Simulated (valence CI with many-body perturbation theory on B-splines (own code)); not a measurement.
Ds77+: key properties

Computed by relativistic CI+MBPT: five valence electrons over a frozen Dirac-Fock core [Ar] 3d10, radial functions for each j: 11 s, 11 p, 10 d, 8 f, 5 g, 2 h, with the one-electron correlation potential Σ1 (screened to all orders), the two-electron term Σ2, the three-electron term Σ3, Breit, model QED; selected single and double excitations, second order for the rest, scaled by the run's own slope (own B-spline code, finite nucleus).

The last digits are not significant, and no measured levels were compared; by estimate large intervals hold to a few tenths of a per cent, small ones and those within an open d or f shell to about a per cent. Among the levels kept, up to 2300 cm⁻¹ of a level comes from second order outside the variational space, and about a tenth of that is noise between levels of different J, which matters for small intervals.

Levels are named by their leading jj configuration (3d3/2^4 stands for four electrons in 3d with j = 3/2), which in mixed levels can hold well under half, so a name can repeat and another be missing.

Rates and lifetimes use the calculated energies. Strong lines usually hold to 10 to 20 %, long lifetimes can be off by a factor of two.

What is the ground level?

(4s^2 4p1/2^2 4p3/2) J=3/2, composition 49 % 4s²4p³ ²P° + 28 % 4s²4p³ ²D° + 23 % 4s²4p³ ⁴S°, g = 1.326.

Among levels below 2203.7 eV, which E1 lines absorb most strongly from the ground level?

to (4s^2 4p1/2 4p3/2 4d3/2) J=5/2 at 1.064 nm, f = 0.957; to (4s^2 4p1/2 4p3/2 4d3/2) J=3/2 at 1.060 nm, f = 0.946; to (4s 4p1/2^2 4p3/2^2) J=3/2 at 1.151 nm, f = 0.402.

Where does the other parity begin?

At (4s^2 4p1/2^2 4d3/2) J=3/2, 290.7 eV.

Name the longest-lived excited levels whose lifetime is computed, and their main decay.

(4s^2 4p1/2 4p3/2 4d5/2) J=9/2 at 1294.9 eV lives 701 ps, mostly by E2 to (4s^2 4p1/2^2 4d5/2) J=5/2; (4s^2 4p1/2 4p3/2^2) J=1/2 at 862.3 eV lives 277 ps, mostly by M1 to (4s^2 4p1/2^2 4p3/2) J=3/2; (4s^2 4p1/2 4p3/2^2) J=3/2 at 841.4 eV lives 191 ps, mostly by M1 to (4s^2 4p1/2^2 4p3/2) J=3/2.

How well does LS coupling describe the low levels?

Among the lowest 20 levels the leading LS term, summed over configurations, holds 55 % on average. For single configurations the figures are 54 % in LS and 98 % in jj coupling. Terms mix most in the J = 5/2 level at 459.9 eV, where the leading one holds 37 %.

What is the ionisation energy?

6281.8 eV; NIST lists 6280 ± 120 eV (theoretical).

Timing: the run behind this took 5.4 min of wall time on one thread of Arm Neoverse V1. The host was shared with other jobs, which can slow a run.
